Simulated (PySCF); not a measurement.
H₄Cl₂InN (SMILES N.[Cl][InH][Cl]), singlet, geometry from GFN2-xTB (such geometries of metal compounds can be far from the true shape) (all electrons, no relativity), with bond 2-1 at 2.4 times its length; CASSCF(4,4)/STO-3G (PySCF).

PySCF was given this input:
```python
from pyscf import gto, scf, mcscf
import numpy

mol = gto.Mole()
mol.atom = '''
    In    0.46278400    0.11246262    0.07030117
    H     4.50675124    0.32174286    0.10431303
    Cl   -0.69849301   -0.80235051    1.82870019
    Cl   -0.80024537    1.55909177   -1.19028977
    N     0.09658067   -1.77545054   -1.37684219
    H     0.02722644   -2.62645206   -0.82475668
    H     0.76595997   -1.92435964   -2.12700963
    H    -0.81488479   -1.59596666   -1.79254549
'''
mol.basis = 'sto-3g'
mol.verbose = 4
mol.build()

mf = scf.RHF(mol)
mf.kernel()
mc = mcscf.CASSCF(mf, 4, 4)
mc.fix_spin_(ss=0.0)
mc.kernel()
occ = numpy.linalg.eigvalsh(mc.fcisolver.make_rdm1(mc.ci, mc.ncas, mc.nelecas))[::-1]
ss = mc.fcisolver.spin_square(mc.ci, mc.ncas, mc.nelecas)[0]
print('natural occupations', occ.round(4), ' <S^2>', round(ss, 4))
```

Problem. Predict the main parts of the log of this PySCF run.

Solution. 
```
PySCF version 2.14.0

[INPUT] verbose = 4
[INPUT] num. atoms = 8
[INPUT] num. electrons = 94
[INPUT] charge = 0
[INPUT] spin (= nelec alpha-beta = 2S) = 0
[INPUT] symmetry False subgroup None
[INPUT] Mole.unit = angstrom
[INPUT] Symbol           X                Y                Z      unit          X                Y                Z       unit  Magmom
[...]
nuclear repulsion = 599.163810313645
number of shells = 28
number of NR pGTOs = 162
number of NR cGTOs = 54
basis = sto-3g
ecp = {}

******** <class 'pyscf.scf.hf.RHF'> ********
method = RHF
initial guess = minao
damping factor = 0
level_shift factor = 0
DIIS = <class 'pyscf.scf.diis.CDIIS'>
diis_start_cycle = 1
diis_space = 8
diis_damp = 0
SCF conv_tol = 1e-09
SCF conv_tol_grad = None
SCF max_cycles = 50
direct_scf = True
direct_scf_tol = 1e-13
Set gradient conv threshold to 3.16228e-05
Initial guess from minao.
init E= -6631.84694826145
[...]
cycle= 1 E= -6647.59184653187  delta_E= -15.7  |g|= 0.401  |ddm|=  3.3
[...]
cycle= 2 E= -6647.83947559442  delta_E= -0.248  |g|= 0.158  |ddm|= 3.77
[...]
cycle= 3 E= -6647.75690257963  delta_E= 0.0826  |g|= 0.305  |ddm|= 3.28
[...]
cycle= 4 E= -6647.94004735616  delta_E= -0.183  |g|= 0.218  |ddm|= 1.16
[...]
cycle= 5 E= -6647.9205963971  delta_E= 0.0195  |g|= 0.252  |ddm|= 0.154
[...]
cycle= 6 E= -6647.92760840982  delta_E= -0.00701  |g|= 0.241  |ddm|= 0.0515
[...]
cycle= 7 E= -6647.97827579573  delta_E= -0.0507  |g|= 0.12  |ddm|= 0.519
[...]
cycle= 8 E= -6647.9925004323  delta_E= -0.0142  |g|= 0.0189  |ddm|= 0.369
[...]
cycle= 9 E= -6647.99286538932  delta_E= -0.000365  |g|= 0.000938  |ddm|= 0.0744
[...]
cycle= 10 E= -6647.9928648215  delta_E= 5.68e-07  |g|= 0.00117  |ddm|= 0.00199
[...]
cycle= 11 E= -6647.99286620431  delta_E= -1.38e-06  |g|= 0.000201  |ddm|= 0.00516
[...]
cycle= 12 E= -6647.99286624424  delta_E= -3.99e-08  |g|= 4.84e-05  |ddm|= 0.000943
[...]
cycle= 13 E= -6647.99286624666  delta_E= -2.42e-09  |g|= 8.06e-07  |ddm|= 0.000179
[...]
cycle= 14 E= -6647.99286624663  delta_E= 3.27e-11  |g|= 1.74e-07  |ddm|= 2.89e-06
[...]
Extra cycle  E= -6647.99286624664  delta_E= -1.27e-11  |g|= 1.95e-07  |ddm|= 1.28e-06
converged SCF energy = -6647.99286624664

******** <class 'pyscf.mcscf.mc1step.CASSCF'> ********
CAS (2e+2e, 4o), ncore = 45, nvir = 5
max_cycle_macro = 50
max_cycle_micro = 4
conv_tol = 1e-07
conv_tol_grad = None
orbital rotation max_stepsize = 0.02
orbital rotation threshold for CI restart = 0.01
augmented hessian ah_max_cycle = 30
augmented hessian ah_conv_tol = 1e-12
augmented hessian ah_linear dependence = 1e-14
augmented hessian ah_level shift = 1e-08
augmented hessian ah_start_tol = 2.5
augmented hessian ah_start_cycle = 3
augmented hessian ah_grad_trust_region = 3
kf_trust_region = 3
kf_interval = 4
ci_response_space = 4
ci_grad_trust_region = 3
with_dep4 0
natorb = False
canonicalization = True
sorting_mo_energy = False
ao2mo_level = 2
internal_rotation = False
******** <class 'pyscf.fci.addons.SpinPenaltyFCISolver'> ********
max. cycles = 50
conv_tol = 1e-08
davidson only = True
linear dependence = 1e-12
level shift = 0.001
max iter space = 12
nroots = 1
pspace_size = 400
spin = None
CASCI E = -6648.16981263742  S^2 = 0.0000000
Set conv_tol_grad to 0.000316228
macro iter   1 ( 20 JK    4 micro), CASSCF E = -6648.17416902365  dE = -4.35638624e-03  S^2 = 0.0000000
               |grad[o]|=0.0469  |grad[c]|=0.00473  |ddm|=0.00268  |maxRot[o]|=0.0562
macro iter   2 ( 21 JK    4 micro), CASSCF E = -6648.17432570330  dE = -1.56679645e-04  S^2 = 0.0000000
               |grad[o]|=0.00629  |grad[c]|=0.0214  |ddm|=0.0172  |maxRot[o]|=0.229
macro iter   3 ( 21 JK    4 micro), CASSCF E = -6648.17447816747  dE = -1.52464169e-04  S^2 = 0.0000000
               |grad[o]|=0.00446  |grad[c]|=0.00474  |ddm|=0.00728  |maxRot[o]|=0.099
macro iter   4 ( 21 JK    4 micro), CASSCF E = -6648.17477069722  dE = -2.92529749e-04  S^2 = 0.0000000
               |grad[o]|=0.00354  |grad[c]|=0.0038  |ddm|=0.00453  |maxRot[o]|=0.142
[...]
macro iter  32 ( 21 JK    4 micro), CASSCF E = -6648.17705984825  dE = -2.05351535e-06  S^2 = 0.0000000
               |grad[o]|=0.00267  |grad[c]|=0.00517  |ddm|=0.00296  |maxRot[o]|=0.00215
macro iter  33 ( 21 JK    4 micro), CASSCF E = -6648.17706164283  dE = -1.79457948e-06  S^2 = 0.0000000
               |grad[o]|=0.00267  |grad[c]|=0.00517  |ddm|=0.00295  |maxRot[o]|=0.00185
macro iter  34 ( 21 JK    4 micro), CASSCF E = -6648.17706341156  dE = -1.76872982e-06  S^2 = 0.0000000
               |grad[o]|=0.00267  |grad[c]|=0.00517  |ddm|=0.00294  |maxRot[o]|=0.00214
macro iter  35 ( 21 JK    4 micro), CASSCF E = -6648.17706499762  dE = -1.58605599e-06  S^2 = 0.0000000
               |grad[o]|=0.00267  |grad[c]|=0.00517  |ddm|=0.00293  |maxRot[o]|=0.00182
macro iter  36 ( 21 JK    4 micro), CASSCF E = -6648.17706649747  dE = -1.49985772e-06  S^2 = 0.0000000
               |grad[o]|=0.00267  |grad[c]|=0.00516  |ddm|=0.00292  |maxRot[o]|=0.0021
macro iter  37 ( 21 JK    4 micro), CASSCF E = -6648.17706788368  dE = -1.38620453e-06  S^2 = 0.0000000
               |grad[o]|=0.00267  |grad[c]|=0.00517  |ddm|=0.00291  |maxRot[o]|=0.00177
macro iter  38 ( 21 JK    4 micro), CASSCF E = -6648.17706913599  dE = -1.25231418e-06  S^2 = 0.0000000
               |grad[o]|=0.00267  |grad[c]|=0.00517  |ddm|=0.0029  |maxRot[o]|=0.00204
macro iter  39 ( 21 JK    4 micro), CASSCF E = -6648.17707032961  dE = -1.19361812e-06  S^2 = 0.0000000
               |grad[o]|=0.00267  |grad[c]|=0.00517  |ddm|=0.0029  |maxRot[o]|=0.0017
macro iter  40 ( 21 JK    4 micro), CASSCF E = -6648.17707136719  dE = -1.03758066e-06  S^2 = 0.0000000
               |grad[o]|=0.00267  |grad[c]|=0.00517  |ddm|=0.00289  |maxRot[o]|=0.00195
macro iter  41 ( 21 JK    4 micro), CASSCF E = -6648.17707238039  dE = -1.01319984e-06  S^2 = 0.0000000
               |grad[o]|=0.00268  |grad[c]|=0.00517  |ddm|=0.00288  |maxRot[o]|=0.00161
macro iter  42 ( 21 JK    4 micro), CASSCF E = -6648.17707324864  dE = -8.68244570e-07  S^2 = 0.0000000
               |grad[o]|=0.00268  |grad[c]|=0.00517  |ddm|=0.00287  |maxRot[o]|=0.00185
macro iter  43 ( 21 JK    4 micro), CASSCF E = -6648.17707412372  dE = -8.75079422e-07  S^2 = 0.0000000
               |grad[o]|=0.00268  |grad[c]|=0.00518  |ddm|=0.00287  |maxRot[o]|=0.00149
macro iter  44 ( 21 JK    4 micro), CASSCF E = -6648.17707483050  dE = -7.06788342e-07  S^2 = 0.0000000
               |grad[o]|=0.00268  |grad[c]|=0.00518  |ddm|=0.00286  |maxRot[o]|=0.00171
macro iter  45 ( 21 JK    4 micro), CASSCF E = -6648.17707559560  dE = -7.65100594e-07  S^2 = 0.0000000
               |grad[o]|=0.00268  |grad[c]|=0.00519  |ddm|=0.00285  |maxRot[o]|=0.00146
macro iter  46 ( 21 JK    4 micro), CASSCF E = -6648.17707621742  dE = -6.21812433e-07  S^2 = 0.0000000
               |grad[o]|=0.00268  |grad[c]|=0.00519  |ddm|=0.00284  |maxRot[o]|=0.00159
macro iter  47 ( 21 JK    4 micro), CASSCF E = -6648.17707665293  dE = -4.35517904e-07  S^2 = 0.0000000
               |grad[o]|=0.00268  |grad[c]|=0.00519  |ddm|=0.00285  |maxRot[o]|=0.00134
macro iter  48 ( 21 JK    4 micro), CASSCF E = -6648.17707747015  dE = -8.17214641e-07  S^2 = 0.0000000
               |grad[o]|=0.00269  |grad[c]|=0.0052  |ddm|=0.00284  |maxRot[o]|=0.00161
macro iter  49 ( 21 JK    4 micro), CASSCF E = -6648.17707818124  dE = -7.11092071e-07  S^2 = 0.0000000
               |grad[o]|=0.00269  |grad[c]|=0.0052  |ddm|=0.00282  |maxRot[o]|=0.00136
macro iter  50 ( 21 JK    4 micro), CASSCF E = -6648.17707843509  dE = -2.53849976e-07  S^2 = 0.0000000
               |grad[o]|=0.00269  |grad[c]|=0.00521  |ddm|=0.00282  |maxRot[o]|=0.00125
1-step CASSCF not converged,  50 macro (1049 JK 200 micro) steps
CASSCF canonicalization
Density matrix diagonal elements [1.99481827 1.1037477  0.89639528 0.00503875]
CASSCF energy = -6648.17707843509
CASCI E = -6648.17707843509  E(CI) = -2.67354127300950  S^2 = 0.0000000
natural occupations [1.9949 1.1059 0.8944 0.0048]  <S^2> 0.0
```

Convergence was not reached.
